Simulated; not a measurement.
Results of a calculation; reference values are marked as such.
Species: Tb IV. Configuration: [Xe] 4f8 (the NIST ground configuration). Code: a radial shooting solver on a logarithmic mesh with Libxc functionals. Model: scalar-relativistic Kohn-Sham, revPBE, spin-polarised, spherical densities, finite nucleus; open shells are filled with parallel spins first (spin-orbit coupling, left out, can overturn this in heavy ions); Fermi nuclear charge, rms radius 5.06 fm.

Normalised radial functions P(r) = r R(r), r in bohr:

r,5s up,4f down
0.001344,0.0579,0.0000
0.002054,0.0798,0.0000
0.003113,0.1063,0.0000
0.004719,0.1352,0.0000
0.007154,0.1595,0.0000
0.01084,0.1639,0.0000
0.01644,0.1241,0.0002
0.02492,0.0164,0.0009
0.03777,-0.1474,0.0040
0.05726,-0.2623,0.0159
0.0868,-0.1415,0.0559
0.1326,0.2338,0.1705
0.2011,0.3487,0.4133
0.3048,-0.2026,0.7713
0.462,-0.5455,1.0572
0.7004,0.2336,1.0336
1.062,1.0164,0.7430
1.609,0.7725,0.4076
2.44,0.2199,0.1578
3.698,0.0204,0.0370

5s up: eigenvalue -77.515 eV, 4 radial nodes at r = 0.0261, 0.103, 0.270, 0.640 bohr, <r> = 1.29 bohr, 90 % of the charge inside 1.85 bohr. 4f down: eigenvalue -31.229 eV, 0 radial nodes, <r> = 0.851 bohr, 90 % of the charge inside 1.47 bohr.

The calculation behind this took 0.27 s (wall time) on one thread (processor not recorded).
